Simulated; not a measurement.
Cm40+, 56 electrons, occupied as [Kr] 4d10 4f10. Calculated with a radial shooting solver on a logarithmic mesh with Libxc functionals: scalar-relativistic Kohn-Sham, PBEsol, spin-polarised, spherical densities, finite nucleus; open shells are filled with parallel spins first (spin-orbit coupling, left out, can overturn this in heavy ions); Fermi nuclear charge, rms radius 5.8153 fm.

Normalised radial functions P(r) = r R(r), r in bohr:

r	4p down	4f up
0.0005925	0.0059	0.0000
0.0006734	0.0073	0.0000
0.0007654	0.0089	0.0000
0.0008699	0.0109	0.0000
0.0009887	0.0133	0.0000
0.001124	0.0163	0.0000
0.001277	0.0200	0.0000
0.001452	0.0244	0.0000
0.00165	0.0299	0.0000
0.001875	0.0365	0.0000
0.002131	0.0446	0.0000
0.002422	0.0545	0.0000
0.002753	0.0664	0.0000
0.003129	0.0808	0.0000
0.003556	0.0982	0.0000
0.004042	0.1190	0.0000
0.004593	0.1440	0.0000
0.005221	0.1736	0.0001
0.005934	0.2086	0.0001
0.006744	0.2496	0.0001
0.007665	0.2972	0.0002
0.008711	0.3517	0.0003
0.009901	0.4132	0.0005
0.01125	0.4813	0.0008
0.01279	0.5552	0.0013
0.01454	0.6327	0.0021
0.01652	0.7108	0.0033
0.01878	0.7849	0.0051
0.02134	0.8486	0.0079
0.02426	0.8937	0.0122
0.02757	0.9106	0.0186
0.03133	0.8880	0.0283
0.03561	0.8149	0.0425
0.04047	0.6814	0.0633
0.046	0.4817	0.0930
0.05228	0.2168	0.1348
0.05942	-0.1023	0.1925
0.06753	-0.4518	0.2702
0.07676	-0.7943	0.3723
0.08724	-1.0802	0.5025
0.09915	-1.2535	0.6628
0.1127	-1.2612	0.8525
0.1281	-1.0675	1.0664
0.1456	-0.6670	1.2938
0.1654	-0.0951	1.5180
0.188	0.5709	1.7169
0.2137	1.2234	1.8656
0.2429	1.7482	1.9400
0.2761	2.0543	1.9226
0.3138	2.1007	1.8076
0.3566	1.9079	1.6038
0.4053	1.5485	1.3341
0.4606	1.1217	1.0317
0.5236	0.7207	0.7344
0.595	0.4067	0.4755
0.6763	0.1989	0.2763
0.7686	0.0830	0.1418
0.8736	0.0289	0.0631
0.9929	0.0082	0.0238
1.128	0.0019	0.0074
1.283	0.0003	0.0019
1.458	0.0000	0.0004
1.657	0.0000	0.0001

4p down: eigenvalue -2604.1 eV, 2 radial nodes at r = 0.0571, 0.169 bohr, <r> = 0.313 bohr, 90 % of the charge inside 0.449 bohr. 4f up: eigenvalue -1846.8 eV, 0 radial nodes, <r> = 0.300 bohr, 90 % of the charge inside 0.453 bohr.

Run time: the run behind this took 0.23 s of wall time on one thread (processor not recorded).
